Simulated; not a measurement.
A set of 12 reactions (redistribution), with CCSD(T)/CBS values in kJ/mol:

```csv
reaction,ΔE
`[Cl][Sn][Cl]` + `OB([SiH3])Cl` → `[OH][Sn][Cl]` + `[SiH3]B(Cl)Cl`,118.5
`O[SiH](O)F` + `O[SiH](F)C[SiH3]` → `O[Si@H](F)C[Si@H](O)F` + `O[SiH3]`,9.9
`C[Si](F)(F)[SiH3]` + `[SiH3][C]1=[CH][GeH2]1` → `C[Si](F)([SiH3])[SiH3]` + `F[C]1=[CH][GeH2]1`,269.7
`FC1O[SiH2]1` + `CO[Si](O)(O)O[SiH3]` → `F[C@H]1O[Si@H]1[SiH3]` + `CO[Si](O)(O)O`,105.4
`OBO` + `C[Te][GeH3]` → `C[Te]B(O)O` + GeH₄,26.5
`CO[Si]([SiH3])(Cl)Cl` + `O/C([SiH3])=C\Cl` → `CO[Si](Cl)(Cl)Cl` + `O/C([SiH3])=C/[SiH3]`,-139.9
`F[SiH](F)[SiH3]` + `OBN[SiH3]` → `O[SiH](F)[SiH3]` + `FBN[SiH3]`,23.7
`C[SiH](Cl)I` + `[CH3][GaH][F]` → `C[SiH](C)I` + `[F][GaH][Cl]`,-25.9
`CCNBN` + `C[NH][AlH2]` → `BNCC` + `NC[NH][AlH2]`,137.1
`FC1=N[SiH2]1` + `C[O][Zn][F]` → `FC1=N[SiH]1F` + `C[O][ZnH]`,-75.1
`OBO` + `[CH3][Mo](=[O])(=[O])[F]` → `OBF` + `[CH3][Mo](=[O])(=[O])[OH]`,8.9
`O[SiH](Cl)O[SiH2]Cl` + `C=C[N]([GeH3])[SiH2]Cl` → `C=CN([SiH2]Cl)[SiH2]Cl` + `O[SiH](Cl)[O][GeH3]`,35.8
```

Program: an electronic-structure code. Geometries: PBE0-D4/def2-TZVP. ΔE: electronic, gas phase. CBS: MP2 limit from def2 TZ/QZ plus the TZ coupled-cluster correction, frozen cores. This one scheme is used for every species. Double bonds are as drawn, so ΔE can hold a change between cis and trans. DFT in def2-TZVPP. B3LYP here is the variant with VWN-RPA as its local correlation; programs differ in this. Elements past krypton have def2 core potentials. For Ga, Ge, I, Mo, Sn, Te outer-core shells are correlated without core-valence functions, which leaves a few kJ/mol of doubt a bond. Scalar relativity is left out up to krypton. Each species was taken in one conformer, which may not be the lowest.

Q: Give the mean, mean absolute and largest difference (level minus CCSD(T)/CBS, kJ/mol) for: PBE-D4, PBE0-D4, B3LYP-D4, ωB97X-V, B2PLYP, r2SCAN, PBE0, B3LYP, HF/def2-TZVPP, HF/def2-QZVPP, MP2/def2-QZVPP, HF/CBS(def2), MP2/CBS(def2), CCSD/CBS(def2). (Best estimate.)

A: Computed: 
```json
{"level": "PBE-D4", "mean": "-5.1", "mean absolute": "9.8", "largest": "-47.6"}
{"level": "PBE0-D4", "mean": "-3.6", "mean absolute": "7.9", "largest": "-33.3"}
{"level": "B3LYP-D4", "mean": "-1.1", "mean absolute": "5.2", "largest": "-18.4"}
{"level": "ωB97X-V", "mean": "-2.7", "mean absolute": "4.8", "largest": "-21.0"}
{"level": "B2PLYP", "mean": "-0.2", "mean absolute": "3.4", "largest": "-7.1"}
{"level": "r2SCAN", "mean": "-2.7", "mean absolute": "5.8", "largest": "-20.3"}
{"level": "PBE0", "mean": "-3.0", "mean absolute": "8.5", "largest": "-32.4"}
{"level": "B3LYP", "mean": "0.1", "mean absolute": "5.8", "largest": "-17.4"}
{"level": "HF/def2-TZVPP", "mean": "3.3", "mean absolute": "11.1", "largest": "30.0"}
{"level": "HF/def2-QZVPP", "mean": "4.3", "mean absolute": "10.9", "largest": "32.7"}
{"level": "MP2/def2-QZVPP", "mean": "1.1", "mean absolute": "3.6", "largest": "14.9"}
{"level": "HF/CBS(def2)", "mean": "4.5", "mean absolute": "10.9", "largest": "33.0"}
{"level": "MP2/CBS(def2)", "mean": "1.7", "mean absolute": "4.1", "largest": "16.8"}
{"level": "CCSD/CBS(def2)", "mean": "1.1", "mean absolute": "1.8", "largest": "4.5"}
```

The largest T1 diagnostic in the set is 0.025, for `[CH3][Mo](=[O])(=[O])[OH]` (customary mark 0.02).

CCSD(T)/CBS is a level of theory with its own doubt, and the functionals carry their triple-zeta basis error, so these figures describe this set and don't rank the functionals.

Wall times of runs on species here (3 to 15 atoms): PBE-D4/def2-TZVPP single point (47 runs), 0.7 to 15 s each on 2 to 4 threads, plus one NVIDIA H100 GPU for 6 of the runs; B3LYP-D4/def2-TZVPP single point (47 runs), 0.95 to 32 s each on 2 to 4 threads, plus one NVIDIA H100 GPU for 6 of the runs; wB97X-V/def2-TZVPP single point (47 runs), 1.9 s to 1.7 min each on 2 to 4 threads, plus one NVIDIA H100 GPU for 6 of the runs; PBE0-D4/def2-TZVP relaxation (47 runs), 2.5 s to 7.6 min each on 2 to 4 threads, plus one NVIDIA H100 GPU for 7 of the runs; CCSD(T)/def2-QZVPP single point (5 runs), 5.5 to 80 s each on 2 to 4 threads, plus one NVIDIA H100 GPU for 2 of the runs; PBE0-D4/def2-TZVP vibrational analysis (33 runs), 16 s to 5 min each on 2 to 4 threads, plus one NVIDIA H100 GPU for one of the runs. They ran on various AMD EPYC, Arm Neoverse and Intel Xeon processors (where recorded). Some hosts and some GPUs were shared, so the times are rough. The program was a development build.
